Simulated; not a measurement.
Reactions of BF$_{2}$HS, SMILES `FB(F)S`.

Calculated with an electronic-structure code (gas phase, PBE0-D4/def2-TZVP geometries, no zero-point term in ΔE). CCSD(T)/CBS is the MP2 limit (def2-TZVPP, def2-QZVPP) plus CCSD(T) − MP2 in def2-TZVPP, frozen cores. This one scheme is used for every species. DFT in def2-TZVPP. For Ga outer-core shells are correlated without core-valence functions, which leaves a few kJ/mol of doubt a bond. Scalar relativity is left out up to krypton. Each species was taken in one conformer, which may not be the lowest.

```
                                                             reaction  r2SCAN-D4 (kcal/mol)  CCSD(T)/CBS(def2) (kcal/mol)
                      `FB(F)S` + `COB(OC)OC` → `COB(F)S` + `COB(F)OC`                  -1.5                          -1.5
  `FB(F)S` + `O[CH2][Al]([OH])[Cl]` → `OCB(F)S` + `[OH][Al]([F])[Cl]`                 -12.3                         -13.8
                    `FB(F)S` + `FCC(F)(F)F` → `FB(F)C(F)(F)F` + `FCS`                  27.1                          26.6
                                `FB(F)S` + `C=CC` → `C=CCB(F)F` + H₂S                  13.9                          12.3
`FB(F)S` + `C[CH2][Al]([NH2])[OH]` → `CCB(F)S` + `[NH2][Al]([OH])[F]`                 -13.7                         -15.1
      `FB(F)S` + `[F][GaH][O][SiH3]` → `FB(S)O[SiH3]` + `[F][GaH][F]`                  -0.1                           0.4
     `FB(F)S` + `O[Si@@H](F)[C@@H]1CO1` → `FB(F)C1CO1` + `O[SiH](F)S`                  -2.7                          -2.9
             `FB(F)S` + `C[O][AlH][Cl]` → `FBS` + `C[O][Al]([F])[Cl]`                  -7.5                          -9.3
                                  `FB(F)S` + `C=N` → `C=NB(F)F` + H₂S                  -0.9                          -0.6
                                   `FB(F)S` + CH₃OH → `OCB(F)S` + H–F                  34.5                          32.6
```

Largest T1 diagnostic: 0.015, for `[F][GaH][F]`.

Wall times of runs on species here (2 to 16 atoms): PBE0-D4/def2-TZVPP single point (29 runs), 0.15 to 6.5 s each on 2 to 4 threads, plus one NVIDIA H100 GPU for one of the runs; PBE0-D4/def2-TZVP vibrational analysis (25 runs), 1.2 s to 3.6 min each on 2 to 4 threads, plus one NVIDIA H100 GPU for 2 of the runs. They ran on various AMD EPYC, Arm Neoverse and Intel Xeon processors (where recorded). Some hosts and some GPUs were shared, so the times are rough. The program was a development build.
